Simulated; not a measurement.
Reaction (substitution at a C–S bond): `CSC(N)N` + `C#CN[SiH3]` → `C#CN(C)[SiH3]` + `NC(N)S`

Calculated with an electronic-structure code (gas phase, PBE0-D4/def2-TZVP geometries, no zero-point term in ΔE). CCSD(T)/CBS is the MP2 limit (def2-TZVPP, def2-QZVPP) plus CCSD(T) − MP2 in def2-TZVPP, frozen cores. DFT in def2-TZVPP. B3LYP here is the variant with VWN-RPA as its local correlation; programs differ in this. HSE06 is defined as in plane-wave codes. One conformer a species, not always the lowest.

| level | ΔE (kJ/mol) | difference from CCSD(T)/CBS |
| --- | --- | --- |
| LDA (SPW92) | 20.6 | -1.4 |
| PBE-D4 | 23.9 | 1.9 |
| revPBE-D4 | 22.5 | 0.5 |
| BLYP-D4 | 20.4 | -1.6 |
| r2SCAN-D4 | 25.2 | 3.2 |
| B97M-V | 23.7 | 1.7 |
| PBE0-D4 | 23.1 | 1.1 |
| B3LYP-D4 | 20.2 | -1.8 |
| r2SCANh-D4 | 24.8 | 2.8 |
| r2SCAN0-D4 | 24.3 | 2.3 |
| HSE06-D4 | 23.2 | 1.2 |
| BHLYP-D4 | 19.1 | -2.9 |
| CAM-B3LYP-D4 | 18.6 | -3.4 |
| ωB97X-V | 20.3 | -1.7 |
| ωB97M-V | 21.8 | -0.2 |
| B2PLYP | 20.7 | -1.3 |
| PBE-QIDH | 21.7 | -0.3 |
| PBE | 24.7 | 2.7 |
| BLYP | 22.4 | 0.4 |
| r2SCAN | 25.4 | 3.4 |
| PBE0 | 23.8 | 1.8 |
| B3LYP | 21.7 | -0.3 |
| r2SCANh | 25.0 | 3.0 |
| HSE06 | 23.9 | 1.9 |
| BHLYP | 20.2 | -1.8 |
| CAM-B3LYP | 19.4 | -2.6 |
| LC-ωPBE | 22.2 | 0.2 |
| RPA@PBE/def2-TZVPP | 13.1 | -8.9 |
| MP2/def2-SVP | 4.4 | -17.6 |
| CCSD/def2-SVP | 1.7 | -20.3 |
| CCSD(T)/def2-SVP | 1.5 | -20.5 |
| HF/def2-TZVPP | 18.0 | -4.0 |
| MP2/def2-TZVPP | 19.2 | -2.8 |
| CCSD(T)/def2-TZVPP | 17.6 | -4.4 |
| HF/def2-QZVPP | 18.2 | -3.8 |
| MP2/def2-QZVPP | 21.8 | -0.2 |
| SCS-MP2/def2-QZVPP | 20.0 | -2.0 |
| HF/CBS(def2) | 18.2 | -3.8 |
| MP2/CBS(def2) | 23.7 | 1.7 |
| CCSD/CBS(def2) | 21.6 | -0.4 |
| CCSD(T)/CBS | 22.0 | 0 |

Largest T1 diagnostic among the species: 0.012.

Leaving LDA and LC-ωPBE aside and taking each functional with its dispersion term where it has one, the values spread over 6.6 kJ/mol, from CAM-B3LYP-D4 to r2SCAN-D4. LDA lies −4.1 kJ/mol from PBE without D4. At CCSD(T), def2-SVP lies −20.5 kJ/mol from the extrapolated value and def2-TZVPP −4.4 kJ/mol.

CCSD(T)/CBS has its own doubt, a few kJ/mol and more with outer-core shells, so smaller differences from it don't rank the levels.

Wall-clock times of runs on species here (9 to 13 atoms): BLYP-D4/def2-TZVPP single point (4 runs), 1.9 to 2.8 s each; PBE0-D4/def2-TZVPP single point (4 runs), 2.5 to 3.6 s each; CCSD(T)/def2-SVP single point (4 runs), 2.3 to 8.5 s each; r2SCANh-D4/def2-TZVPP single point (4 runs), 3.9 to 6 s each; wB97M-V/def2-TZVPP single point (4 runs), 8.5 to 14 s each; PBE0-D4/def2-TZVP vibrational analysis (4 runs), 92 s to 3.3 min each. They ran on 2 to 4 threads of various AMD EPYC and Arm Neoverse processors. The hosts were shared with other jobs. The program was a development build.
